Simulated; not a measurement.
A set of 12 reactions (ligand exchange), with CCSD(T)/CBS values in kJ/mol:

```tsv
reaction	ΔE
`[SiH3][O][Hf]([Cl])([Cl])[Cl]` + `CC(C)N` → `CC(C)[NH][Hf]([Cl])([Cl])[Cl]` + `O[SiH3]`	81.0
`C[SiH](O)[SiH](O)O` + CH₃NH₂ → `CN[SiH](O)O` + `C[SiH2]O`	-93.0
`BOC(C)=O` + `CC=N` → `BN=CC` + `CC(=O)O`	-10.1
`C[S][AlH][OH]` + HCl → `[OH][AlH][Cl]` + CH₃SH	-59.3
`[PH2][GaH2]` + `OCS` → `OCSP` + `[GaH3]`	37.3
`[SiH3][SbH2]` + `CC(=N)O` → `C/C(O)=[N]\[SbH2]` + SiH₄	53.3
`[OH][SnH2][Br]` + CH₃NH₂ → `C[NH][SnH2][OH]` + HBr	109.9
`[F][GaH][GaH2]` + `C[SeH]` → `C[Se][GaH2]` + `[F][GaH2]`	-74.4
`CB(S)O[SiH3]` + `C=C(N)Br` → `C=C(Br)N[SiH3]` + `CB(O)S`	34.0
`CB[SiH2][SiH2][AlH2]` + HCl → `CBCl` + `[AlH2][SiH2][SiH3]`	-110.6
`O[SiH](F)[NH][GeH3]` + H–F → `O[SiH](F)F` + `[NH2][GeH3]`	-72.5
`CN[BH][GeH3]` + `OCF` → `CNBOCF` + GeH₄	-107.0
```

Isolated molecules relaxed with PBE0-D4/def2-TZVP; ΔE leaves out vibrations. CCSD(T)/CBS adds triple-zeta CCSD(T) − MP2 to the extrapolated MP2 energy (def2 sets, frozen cores). This one scheme is used for every species. Functionals use def2-TZVPP. B3LYP here is the variant with VWN-RPA as its local correlation; programs differ in this. def2 core potentials past Kr. For Br, Ga, Ge, Hf, Sb, Se, Sn outer-core shells are correlated without core-valence functions, which leaves a few kJ/mol of doubt a bond. Scalar relativity is left out up to krypton. Each species was taken in one conformer, which may not be the lowest.

(1) Give the mean, mean absolute and largest difference (level minus CCSD(T)/CBS, kJ/mol) for: r2SCAN-D4, PBE0-D4, B3LYP-D4, PBE0, B3LYP, HF/def2-TZVPP, MP2/def2-TZVPP, CCSD/def2-TZVPP, CCSD(T)/def2-TZVPP, HF/def2-QZVPP, MP2/def2-QZVPP, SCS-MP2/def2-QZVPP, MP2/CBS(def2), CCSD/CBS(def2). (Estimate.)

The largest T1 diagnostic in the set is 0.015, for `BOC(C)=O` (customary mark 0.02).

CCSD(T)/CBS is a level of theory with its own doubt, and the functionals carry their triple-zeta basis error, so these figures describe this set and don't rank the functionals.

Results:

(1) The calculation gave: 
```csv
level,mean,mean absolute,largest
r2SCAN-D4,-2.0,4.7,-18.5
PBE0-D4,2.0,5.9,-17.5
B3LYP-D4,-1.4,4.9,-12.9
PBE0,1.8,6.5,-18.0
B3LYP,-1.7,8.7,-18.6
HF/def2-TZVPP,-2.2,16.9,-34.9
MP2/def2-TZVPP,-3.9,4.0,-7.9
CCSD/def2-TZVPP,-0.5,3.6,-5.8
CCSD(T)/def2-TZVPP,-1.0,1.8,-7.1
HF/def2-QZVPP,-2.5,17.4,-34.7
MP2/def2-QZVPP,-3.4,3.6,-7.9
SCS-MP2/def2-QZVPP,-3.4,4.7,-11.3
MP2/CBS(def2),-2.9,3.4,-8.2
CCSD/CBS(def2),0.5,2.8,4.4
```

Wall times of runs on species here (2 to 16 atoms): PBE0-D4/def2-TZVPP single point (46 runs), 0.15 to 10 s each on 2 to 5 threads, plus one NVIDIA H100 GPU for 3 of the runs; r2SCAN-D4/def2-TZVPP single point (46 runs), 0.5 to 11 s each on 2 to 5 threads, plus one NVIDIA H100 GPU for 3 of the runs; PBE0-D4/def2-TZVP relaxation (46 runs), 0.65 s to 2.6 min each on 2 to 5 threads, plus one NVIDIA H100 GPU for 4 of the runs; PBE0-D4/def2-TZVP vibrational analysis (40 runs), 1.2 s to 7.9 min each on 2 to 5 threads, plus one NVIDIA H100 GPU for 3 of the runs. They ran on various AMD EPYC, Arm Neoverse and Intel Xeon processors (where recorded). Some hosts and some GPUs were shared, so the times are rough. The program was a development build.
